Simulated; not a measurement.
Reaction (redistribution): `C[O][Zn][Cl]` + `[OH][AlH][CH2]O[SiH3]` → `C[O][Zn][OH]` + `[SiH3]O[CH2][AlH][Cl]`

Isolated molecules relaxed with PBE0-D4/def2-TZVP; ΔE leaves out vibrations. CCSD(T)/CBS is the MP2 limit (def2-TZVPP, def2-QZVPP) plus CCSD(T) − MP2 in def2-TZVPP, frozen cores. Scalar relativity is left out up to krypton. Each species was taken in one conformer, which may not be the lowest.

| species | CCSD(T)/CBS(def2) energy (Eh) |
| --- | --- |
| `C[O][Zn][Cl]` | -2353.24457 |
| `[OH][AlH][CH2]O[SiH3]` | -723.77346 |
| `C[O][Zn][OH]` | -1969.20515 |
| `[SiH3]O[CH2][AlH][Cl]` | -1107.78882 |

Question: Work out ΔE.

Answer: ΔE = (-1969.20515) + (-1107.78882) − (-2353.24457) − (-723.77346) = 0.02406 Eh = +15.1 kcal/mol.

Largest T1 diagnostic among the species: 0.017.

In def2-TZVPP, CCSD(T) changes the Hartree–Fock value by −5.2 kcal/mol (the triples alone add −0.7 kcal/mol) and MP2 changes it by −6.1 kcal/mol. From PBE to PBE0 (25 % exact exchange), in def2-TZVPP and without D4, ΔE moves by +1.7 kcal/mol.

Wall-clock times of runs on species here (7 to 12 atoms): PBE0-D4/def2-TZVPP single point (4 runs), 2.2 to 3.3 s each; CCSD(T)/def2-TZVPP single point (2 runs), 2.3 to 2.4 min each. They ran on 4 threads of various AMD EPYC and Arm Neoverse processors. The hosts were shared, so the times are rough. The program was a development build.
